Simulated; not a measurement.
Species: Po VII. Configuration: [Xe] 4f14 5d10.

All-electron calculation, scalar-relativistic Kohn-Sham, PBEsol, spin-polarised, spherical densities, finite nucleus; Fermi nuclear charge, rms radius 5.5628 fm. Program: a radial shooting solver on a logarithmic mesh with Libxc functionals.

Energy parts (hartree):
| part | energy |
|---|---|
| total | -22171.6314 |
| kinetic | 25216.7324 |
| electron-nucleus | -55274.2881 |
| Hartree | 8280.7532 |
| exchange-correlation | -394.8289 |

Orbitals (lengths in bohr, moments of r in powers of bohr; r(max) is where P^2 peaks):
| orbital | occ. | eigenvalue (hartree) | <r^2> | r(max) |
|---|---|---|---|---|
| 1s | 2 | -3426.883 | 0.0003358 | 0.009484 |
| 2s | 2 | -620.6891 | 0.005077 | 0.05527 |
| 2p | 6 | -530.1403 | 0.004360 | 0.04623 |
| 3s | 2 | -152.5967 | 0.03260 | 0.1559 |
| 3p | 6 | -126.8040 | 0.03397 | 0.1565 |
| 3d | 10 | -101.2228 | 0.02815 | 0.1275 |
| 4s | 2 | -37.45085 | 0.1546 | 0.3496 |
| 4p | 6 | -28.99572 | 0.1776 | 0.3697 |
| 4d | 10 | -19.43649 | 0.1979 | 0.3749 |
| 4f | 14 | -8.94040 | 0.2186 | 0.3344 |
| 5s | 2 | -8.86469 | 0.7301 | 0.7524 |
| 5p | 6 | -6.44438 | 0.9427 | 0.8382 |
| 5d | 10 | -3.72016 | 1.460 | 0.9903 |

The highest occupied level is 5d at -101.23 eV. For comparison, the ionisation energy in NIST's Atomic Spectra Database is 108 eV (theoretical). In exact Kohn-Sham theory the highest level is minus the ionisation energy, but local and semilocal functionals leave it too shallow, through self-interaction and a potential that decays too fast; potentials with the right tail come closer.

Beside tabulated values, note that scalar-relativistic runs lack spin-orbit coupling.

Run time: the run behind this took 0.34 s of wall time on one thread (processor not recorded).
